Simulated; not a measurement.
Consider the cleavage of the Si–Si bond: `NC#C[SiH2][SiH3]` + `OC(F)F` → `FC(F)O[SiH3]` + `NC#C[SiH3]`.

Computed with an electronic-structure code on PBE0-D4/def2-TZVP structures; ΔE is electronic, products minus reactants. CCSD(T)/CBS is the MP2 limit (def2-TZVPP, def2-QZVPP) plus CCSD(T) − MP2 in def2-TZVPP, frozen cores. Functionals use def2-TZVPP. One conformer a species, not always the lowest.

CCSD(T)/CBS gives -0.80 eV.

Q: Another level gave -0.88 eV. Which?
A. BLYP/def2-TZVPP
B. ωB97M-V/def2-TZVPP
C. revPBE-D4/def2-TZVPP
D. CAM-B3LYP/def2-TZVPP

A: D. CAM-B3LYP -0.88, revPBE-D4 -0.55, ωB97M-V -0.83, BLYP -0.77 eV.

Q: What do rigid-rotor, harmonic-oscillator terms from PBE0-D4/def2-TZVP frequencies (298.15 K, 1 bar) make of the CCSD(T)/CBS value? (Best estimate.)

A: Computed: ΔZPE = -0.05 eV, ΔH = -0.86 eV, ΔS = 8 J/(mol·K), ΔG = -0.88 eV. Modes under 50 cm⁻¹ make the entropy rough.

Largest T1 diagnostic among the species: 0.013.

In def2-TZVPP, CCSD(T) changes the Hartree–Fock value by +0.24 eV (the triples alone add +0.03 eV) and MP2 changes it by +0.17 eV. Leaving LDA and LC-ωPBE aside and taking each functional with its dispersion term where it has one, the values, not all of them listed here, spread over 0.35 eV, from BHLYP-D4 to PBE-D4. At CCSD(T), def2-SVP lies +0.06 eV from the extrapolated value and def2-TZVPP +0.01 eV.

CCSD(T)/CBS has its own doubt, a few kJ/mol and more with outer-core shells, so smaller differences from it don't rank the levels.

Wall times of runs on species here (6 to 12 atoms): revPBE-D4/def2-TZVPP single point (4 runs), 1.2 to 4.2 s each; BHLYP-D4/def2-TZVPP single point (4 runs), 1.4 to 5.5 s each; wB97M-V/def2-TZVPP single point (4 runs), 4.3 to 15 s each; PBE0-D4/def2-TZVP vibrational analysis (4 runs), 39 s to 3.5 min each. They ran on 2 to 4 threads of Arm Neoverse V1 or Intel Xeon at 2.5 GHz (where recorded). Some hosts were shared, and the program was a development build.
